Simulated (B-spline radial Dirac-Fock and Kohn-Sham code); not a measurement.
**Bh⁷⁺: input and output of one calculation**

ΔSCF core binding energies without Breit or QED terms, calculated with a radial finite-basis atomic code. Keys: rel is the Hamiltonian (dirac, or spin-free x2c and nr, where L3 and M5 stand for the whole 2p and 3d shells), method is hf or an exchange,correlation pair (spin-unpolarised, also for the hole states), nuc the nuclear model, radius_factor scales its radius, rmax is the box in bohr, h the logarithmic mesh step, order the B-spline order, points the quadrature points per cell, c_factor scales the speed of light, and damp, ndamp, maxit and tol steer the iteration. The run stops when the commutator error falls below 10·tol·max(1, Z/10), or the numerical noise floor, and the energy has settled to about 1e-8 Ha; the virial ratio is −V/T.

Input (task.json):

```json
{"items": [{"Z": 107, "q": 7, "cfg": [[1, 0, 2], [2, 0, 2], [2, 1, 6], [3, 0, 2], [3, 1, 6], [3, 2, 10], [4, 0, 2], [4, 1, 6], [4, 2, 10], [4, 3, 14], [5, 0, 2], [5, 1, 6], [5, 2, 10], [5, 3, 14], [6, 0, 2], [6, 1, 6]], "A": 270, "rrms": 5.9733, "do": "settings", "holes": ["K", "L3", "M5"],
  "settings": [{"rel": "dirac", "method": "hf", "nuc": "fermi", "radius_factor": 1.0, "rmax": 45.0, "h": 0.3, "order": 8, "points": 2, "c_factor": 1.0, "maxit": 67, "damp": 0.5, "ndamp": 3, "tol": 1e-08}]}]}
```

Command: `python xray2_run.py task.json out`

Ground-state iterations:

```
iter   energy (Ha)        error
   1   -41726.02435849  7.16e+00
   2   -41749.31782835  1.01e+00
   3   -41758.46551888  2.38e-01
   4   -41758.95009039  8.51e-02
   5   -41758.99885217  2.28e-02
   6   -41759.00325692  7.81e-03
   7   -41759.00389364  9.70e-04
   8   -41759.00390730  2.25e-04
   9   -41759.00390775  3.99e-06
  10   -41759.00390775  6.05e-07
```

The ground state converged in 10 iterations, with total energy -41759.00391 Ha, virial ratio 1.73583 and highest orbital energy -128.57 eV. ΔSCF binding energies: K (1s) 170205.7 eV, L3 (2p3/2) 24646.2 eV, M5 (3d5/2) 5544.9 eV.

Task: One setting is unsound. Which, and why?

Result: points is too small to integrate the splines. With the default settings (Dirac Hartree-Fock): The ground state converged in 10 iterations, with total energy -41760.26668 Ha, virial ratio 1.73566 and highest orbital energy -128.48 eV. ΔSCF binding energies: K (1s) 170207.6 eV, L3 (2p3/2) 24645.9 eV, M5 (3d5/2) 5545.1 eV.
